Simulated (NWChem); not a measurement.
```
                SMILES           formula  geometry optimised at
-  -------------------  ----------------  ---------------------
A  [NH2][Al]([OH])[Cl]          AlNH3OCl          PBE0/def2-SVP
B       [OH][Sn][SiH3]  SnSiH4O, singlet          PBE0/def2-SVP
C       [OH][Pb][SiH3]  PbSiH4O, singlet          PBE0/def2-SVP
D       [OH][Ge][SiH3]  GeSiH4O, singlet          PBE0/def2-SVP
```

Problem. Rank by static isotropic polarisability, lowest first, as NWChem gives it at PBE0/def2-SVPD; def2 core potentials past Kr. Flexible species stand in one conformer each, which need not be the lowest.

Solution. A (49.6 bohr³), D (73.2 bohr³), B (84.6 bohr³), C (87.5 bohr³)
